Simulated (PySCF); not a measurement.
CH3Cl2NSi2, SMILES Cl[Si]1(Cl)N=C[SiH2]1. Atoms are numbered in the order given.

```xyz
9

Cl     1.4192    -0.1202     1.6667
Si     0.2265     0.0221     0.0000
Cl     1.4192    -0.1202    -1.6667
N     -0.7296     1.5347     0.0000
C     -1.9308     1.0688     0.0000
Si    -1.9258    -0.8655     0.0000
H     -2.7874     1.7701     0.0000
H     -2.4911    -1.5149    -1.2214
H     -2.4911    -1.5149     1.2214
```

Geometry optimised at PBE0-D3(BJ)/def2-SVP. The structure was generated by enumeration, and PubChem lists no compound with its InChIKey, so it may never have been made.

Calculation: PBE/def2-TZVP (PySCF).

ESP charges are fitted to the potential on shells at 1.4 to 2.0 van der Waals radii. Atomic charges (e):

```tsv
atom	IAO	meta-Löwdin	Mulliken	Löwdin	ESP fit
Cl1	-0.27	-0.25	-0.18	0.27	-0.07
Si2	0.89	0.78	0.48	-0.52	0.22
Cl3	-0.27	-0.25	-0.18	0.27	-0.07
N4	-0.50	-0.42	-0.20	0.02	-0.40
C5	-0.19	-0.13	-0.06	-0.32	0.23
Si6	0.34	0.24	0.02	0.21	0.02
H7	0.15	0.12	0.12	0.12	0.05
H8	-0.08	-0.05	0.01	-0.02	0.00
H9	-0.08	-0.05	0.01	-0.02	0.00
```

Computed Mayer and Wiberg (Löwdin basis) orders of the bonds:
| bond | Mayer | Wiberg |
|---|---|---|
| Cl1–Si2 | 1.19 | 1.87 |
| Si2–Cl3 | 1.19 | 1.87 |
| Si2–N4 | 1.02 | 1.20 |
| N4–C5 | 1.84 | 2.29 |
| Si2–Si6 | 0.91 | 1.02 |
| C5–Si6 | 0.91 | 1.10 |
| C5–H7 | 0.89 | 0.88 |
| Si6–H8 | 0.92 | 0.93 |
| Si6–H9 | 0.92 | 0.93 |
